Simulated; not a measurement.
Ionisation ladder of radon, from Rn22+ to Rn43+. Each ion is in the ground configuration listed by NIST, and IE = E(next ion) - E(this ion). All-electron calculation, non-relativistic Kohn-Sham, TPSS, spin-polarised, spherical densities, point nucleus; open shells are filled with parallel spins first (spin-orbit coupling, left out, can overturn this in heavy ions); meta-GGA in the generalised Kohn-Sham scheme; relativity is left out, which matters for an element this heavy. Program: a radial shooting solver on a logarithmic mesh with Libxc functionals.

species	configuration	IE, Delta-SCF (eV)	-e(HOMO) (eV)	HOMO	<r> HOMO (bohr)	IE, NIST (eV)	kind	error (eV)
Rn22+	[Kr] 4d10 4f14 5s2 5p2	584.05	570.54	5p up	0.801	640	theory	-55.9
Rn23+	[Kr] 4d10 4f14 5s2 5p1	610.82	597.52	5p up	0.794	680	theory	-69.2
Rn24+	[Kr] 4d10 4f14 5s2	684.73	671.02	5s	0.766	760	theory	-75.3
Rn25+	[Kr] 4d10 4f14 5s1	715.68	701.81	5s up	0.761	800	theory	-84.3
Rn26+	[Kr] 4d10 4f14	916.20	889.27	4f	0.382	850	theory	+66.2
Rn27+	[Kr] 4d10 4f13	970.75	943.30	4f down	0.378	920	theory	+50.8
Rn28+	[Kr] 4d10 4f12	1026.3	998.37	4f down	0.373	980	theory	+46.3
Rn29+	[Kr] 4d10 4f11	1082.9	1054.5	4f down	0.369	1050	theory	+32.9
Rn30+	[Kr] 4d10 4f10	1140.5	1111.5	4f down	0.364	1110	theory	+30.5
Rn31+	[Kr] 4d10 4f9	1199.0	1169.6	4f down	0.360	1180	theory	+19.0
Rn32+	[Kr] 4d10 4f8	1258.4	1228.5	4f down	0.356	1250	theory	+8.4
Rn33+	[Kr] 4d10 4f7	1334.8	1303.9	4f up	0.351	1310	theory	+24.8
Rn34+	[Kr] 4d10 4f6	1397.2	1365.9	4f up	0.347	1390	theory	+7.2
Rn35+	[Kr] 4d10 4f5	1460.6	1428.8	4f up	0.343	1460	theory	+0.6
Rn36+	[Kr] 4d10 4f4	1524.9	1492.6	4f up	0.340	1520	theory	+4.9
Rn37+	[Kr] 4d10 4f3	1590.0	1557.3	4f up	0.336	1590	theory	0.0
Rn38+	[Kr] 4d10 4f2	1656.0	1622.9	4f up	0.333	1660	theory	-4.0
Rn39+	[Kr] 4d10 4f1	1722.9	1689.3	4f up	0.330	1720	theory	+2.9
Rn40+	[Kr] 4d10	2044.8	2013.7	4d	0.356	2033	theory	+11.8
Rn41+	[Kr] 4d9	2107.2	2075.9	4d down	0.354	2094	theory	+13.2
Rn42+	[Kr] 4d8	2170.0	2138.6	4d down	0.352	2158	theory	+12.0
Rn43+	[Kr] 4d7	2233.2	2201.6	4d down	0.349	2227	theory	+6.2

Reference values: NIST Atomic Spectra Database (exp. = measured, semi-emp. = semi-empirical, theory = theoretical value adopted there). The ionisation energy per charge of the ion left behind rises most, in proportion, at Rn26+ ([Kr] 4d10 4f14), from 27.526 to 33.933 eV. Relativity is left out here, which matters for elements this heavy. Open shells are spherical and high-spin; term and fine-structure splittings are not resolved.

Time and hardware: 23 timed runs behind this took 0.18 to 0.31 s of wall time each (median 0.24 s), on one thread (processor not recorded).
